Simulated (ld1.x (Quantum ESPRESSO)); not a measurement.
Building the TM potential for U (Z = 92) (PBEsol, scalar-relativistic).

The input file (ld1.x (Quantum ESPRESSO) 7.5):

```
&input
   title='U', zed=92., rel=1, dft='PBESOL', iswitch=3,
   config='[Rn] 5f2.5 6d1.5 7s2 7p0',
   nld=4, rlderiv=3.65, eminld=-6.0, emaxld=5.0, deld=0.02
 /
 &inputp
   pseudotype=2, tm=.true., lloc=0,
   nlcc=.true., new_core_ps=.true., rcore=1.25,
   file_pseudopw='U.UPF', file_wfcaegen='ae.wfc', file_wfcncgen='nc.wfc', file_beta='beta', file_chi='chi'
 /
4
6P  2  1   6.00   0.00  3.10  3.10  0.0
6D  3  2   1.50   0.00  3.35  3.35  0.0
5F  4  3   2.50   0.00  1.20  1.20  0.0
6S  1  0   2.00   0.00  1.40  1.40  0.0
 &test
   configts(1)='5f2.5 6s2 6p6 6d1.5 7s2 7p0'
 /
```

Command:

```bash
ld1.x < U.in > U.out
```

Resulting log (shortened: banner, matrices, multipoles, cross overlaps and the repeated all-electron block are left out):

```
Program LD1 v.7.5
     --------------------------- All-electron run ----------------------------

     U
     scalar relativistic calculation

     atomic number is 92.00
     dft =PBESOL   lsd =0 sic =0 latt =0  beta=0.20 tr2=1.0E-14
     Exchange-correlation= PBESOL
                           (   1   4  10   8   0   0   0)
     mesh =1291 r(mesh) =  99.80432 a.u. xmin = -7.00 dx = 0.01250
     1 Ry =  13.60569312 eV, c = 137.03599908

     n l     nl                  e(Ry)          e(Ha)          e(eV)
     1 0     1S 1( 2.00)     -8531.3893     -4265.6946   -116075.4646
     2 0     2S 1( 2.00)     -1595.2997      -797.6498    -21705.1578
     2 1     2P 1( 6.00)     -1324.5977      -662.2988    -18022.0695
     3 0     3S 1( 2.00)      -402.9012      -201.4506     -5481.7497
     3 1     3P 1( 6.00)      -327.8023      -163.9011     -4459.9771
     4 0     4S 1( 2.00)      -102.7703       -51.3851     -1398.2611
     4 1     4P 1( 6.00)       -78.2516       -39.1258     -1064.6677
     3 2     3D 1(10.00)      -262.8630      -131.4315     -3576.4338
     5 0     5S 1( 2.00)       -22.9693       -11.4847      -312.5138
     5 1     5P 1( 6.00)       -15.3858        -7.6929      -209.3348
     4 2     4D 1(10.00)       -53.6513       -26.8257      -729.9636
     6 0     6S 1( 2.00)        -3.6228        -1.8114       -49.2904
     5 2     5D 1(10.00)        -7.4246        -3.7123      -101.0168
     4 3     4F 1(14.00)       -27.5704       -13.7852      -375.1139
     6 1     6P 1( 6.00)        -1.7849        -0.8925       -24.2854
     5 3     5F 1( 2.50)        -0.3548        -0.1774        -4.8270
     6 2     6D 1( 1.50)        -0.2010        -0.1005        -2.7351
     7 0     7S 1( 2.00)        -0.3275        -0.1638        -4.4562
     7 1     7P 1( 0.00)        -0.0858        -0.0429        -1.1673

     final scf error:  4.2E-15 reached in  35 iterations

     Etot =  -55944.396903 Ry,  -27972.198451 Ha, -761162.296210 eV

     Ekin =   65879.749763 Ry,   32939.874882 Ha,  896339.658297 eV
     Encl = -141701.965983 Ry,  -70850.982992 Ha,-1927953.464096 eV
     Eh   =   20807.710282 Ry,   10403.855141 Ha,  283103.320684 eV
     Exc  =    -929.890964 Ry,    -464.945482 Ha,  -12651.811095 eV

     normalization and overlap integrals

     s(1S/1S) =  1.000000  <r> =   0.0136  <r2> =    0.0003  r(max) =   0.0082
     s(2S/2S) =  1.000000  <r> =   0.0573  <r2> =    0.0039  r(max) =   0.0481
     s(2P/2P) =  1.000000  <r> =   0.0534  <r2> =    0.0035  r(max) =   0.0414
     s(3S/3S) =  1.000000  <r> =   0.1478  <r2> =    0.0250  r(max) =   0.1375
     s(3P/3P) =  1.000000  <r> =   0.1521  <r2> =    0.0269  r(max) =   0.1392
     s(4S/4S) =  1.000000  <r> =   0.3202  <r2> =    0.1156  r(max) =   0.3060
     s(4P/4P) =  1.000000  <r> =   0.3451  <r2> =    0.1351  r(max) =   0.3257
     s(3D/3D) =  1.000000  <r> =   0.1384  <r2> =    0.0224  r(max) =   0.1140
     s(5S/5S) =  1.000000  <r> =   0.6666  <r2> =    0.4965  r(max) =   0.6317
     s(5P/5P) =  1.000000  <r> =   0.7509  <r2> =    0.6325  r(max) =   0.7070
     s(4D/4D) =  1.000000  <r> =   0.3581  <r2> =    0.1475  r(max) =   0.3298
     s(6S/6S) =  1.000000  <r> =   1.4626  <r2> =    2.3885  r(max) =   1.3374
     s(5D/5D) =  1.000000  <r> =   0.8819  <r2> =    0.8829  r(max) =   0.7911
     s(4F/4F) =  1.000000  <r> =   0.3546  <r2> =    0.1473  r(max) =   0.2839
     s(6P/6P) =  1.000000  <r> =   1.8030  <r2> =    3.6589  r(max) =   1.6132
     s(5F/5F) =  1.000000  <r> =   1.4452  <r2> =    2.6068  r(max) =   1.0547
     s(6D/6D) =  1.000000  <r> =   3.1326  <r2> =   11.7108  r(max) =   2.3472
     s(7S/7S) =  1.000000  <r> =   3.9657  <r2> =   17.7586  r(max) =   3.4151
     s(7P/7P) =  1.000000  <r> =   5.9105  <r2> =   40.2447  r(max) =   4.8463

     ------------------------ End of All-electron run ------------------------

     --------------------- Generating NC pseudopotential ---------------------

      Generating local pot.: lloc=0, matching radius rcloc =   1.4000

      Computing core charge for nlcc:

       r > 1.26 : true rho core
      Core charge pseudized with two Bessel functions
      Integrated core pseudo-charge :  24.87

      Wfc   6P  rcut= 3.090  Using Troullier-Martins method

      Wfc   6D  rcut= 3.331  Using Troullier-Martins method

      Wfc   5F  rcut= 1.195  Using Troullier-Martins method

     ------------------- End of pseudopotential generation -------------------

     Computing logarithmic derivative in   3.65824
     Computing logarithmic derivative in   3.65824
     Computing the partial wave expansion
       no projector for channel:   0
     R is outside the sphere for l=    1 j= 0.00
     R is outside the sphere for l=    2 j= 0.00
     R is outside the sphere for l=    3 j= 0.00

     ---------------------- Testing the pseudopotential ----------------------

     U
     scalar relativistic calculation

     atomic number is 92.00   valence charge is 14.00
     dft =PBESOL   lsd =0 sic =0 latt =0  beta=0.20 tr2=1.0E-14
     mesh =1291 r(mesh) =  99.80432 xmin = -7.00 dx = 0.01250

     n l     nl             e AE (Ry)        e PS (Ry)    De AE-PS (Ry)
     4 3     5F   1( 2.50)       -0.35478       -0.35464       -0.00013
     1 0     6S   1( 2.00)       -3.62278       -3.62282        0.00004
     2 1     6P   1( 6.00)       -1.78494       -1.78494       -0.00000
     3 2     6D   1( 1.50)       -0.20103       -0.20103        0.00000
     2 0     7S   1( 2.00)       -0.32753       -0.33395        0.00642  !
     3 1     7P   1( 0.00)       -0.08580       -0.09046        0.00466

     eps = 4.9E-15  iter = 14

     Etot =  -55944.396903 Ry,  -27972.198451 Ha, -761162.296210 eV
     Etotps =  -163.431994 Ry,     -81.715997 Ha,   -2223.605562 eV

     Ekin =      45.541666 Ry,      22.770833 Ha,     619.625930 eV
     Encl =    -203.014908 Ry,    -101.507454 Ha,   -2762.158532 eV
     Ehrt =      86.926521 Ry,      43.463260 Ha,    1182.695568 eV
     Ecxc =     -76.146519 Ry,     -38.073260 Ha,   -1036.026175 eV
     (Ecc =     -59.057130 Ry,     -29.528565 Ha,    -803.513189 eV)
     Epseu=     -16.738754 Ry,      -8.369377 Ha,    -227.742354 eV

     ---------------------- End of pseudopotential test ----------------------
```

ld1.x takes every shell without a wave as core, so the model core holds the 7s electrons as well and exchange and correlation see them twice. This cancels in the reference configuration, but the file is broken for other ones, and its errors say nothing about a proper core correction.

Generation and configuration tests took about 4.1 s on one core of a shared server CPU.
